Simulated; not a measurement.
Results of a calculation; reference values are marked as such.
Q: The mean radii <r> (bohr) of the occupied orbitals of an atom or ion are listed with their occupations. Level of theory: Dirac Kohn-Sham, PBE, spin-unpolarised, spherical densities, finite nucleus; Fermi nuclear charge, rms radius of each element as measured or else 0.836 A^(1/3) + 0.57 fm (a radial shooting solver on a logarithmic mesh with Libxc functionals).

| orbital | occ. | <r> |
|---|---|---|
| 1s1/2 | 2 | 0.01220 |
| 2s1/2 | 2 | 0.05032 |
| 2p1/2 | 2 | 0.04025 |
| 2p3/2 | 4 | 0.05148 |
| 3s1/2 | 2 | 0.1315 |
| 3p1/2 | 2 | 0.1229 |
| 3p3/2 | 4 | 0.1430 |
| 3d3/2 | 4 | 0.1227 |
| 3d5/2 | 6 | 0.1285 |
| 4s1/2 | 2 | 0.2839 |
| 4p1/2 | 2 | 0.2809 |
| 4p3/2 | 4 | 0.3193 |
| 4d3/2 | 4 | 0.3132 |
| 4d5/2 | 6 | 0.3243 |
| 4f5/2 | 6 | 0.3076 |
| 4f7/2 | 8 | 0.3129 |
| 5s1/2 | 2 | 0.5787 |
| 5p1/2 | 2 | 0.5964 |
| 5p3/2 | 4 | 0.6774 |
| 5d3/2 | 4 | 0.7425 |
| 5d5/2 | 6 | 0.7704 |
| 6s1/2 | 2 | 1.282 |
| 6p1/2 | 2 | 1.434 |
| 6p3/2 | 4 | 1.725 |
| 5f5/2 | 4.71429 | 1.142 |
| 5f7/2 | 6.28571 | 1.197 |
| 6d3/2 | 0.8 | 3.908 |
| 6d5/2 | 1.2 | 4.637 |

Name the element and its charge. Open shells, if any, are shared by 2j + 1.

A: Z = 99, einsteinium, charge 0: Es in [Rn] 5f11 6d2. The 1s radius gives Z: for a bare nucleus <r> = (2 gamma + 1)/(2Z) with gamma = sqrt(1 - (Z/c)^2), 0.01203 bohr for Z = 99, and screening makes it slightly larger (0.01220 here). The occupations add up to 99, and the charge is Z minus that.

Cost: the calculation behind this took 0.18 s of wall time on one thread (processor not recorded).
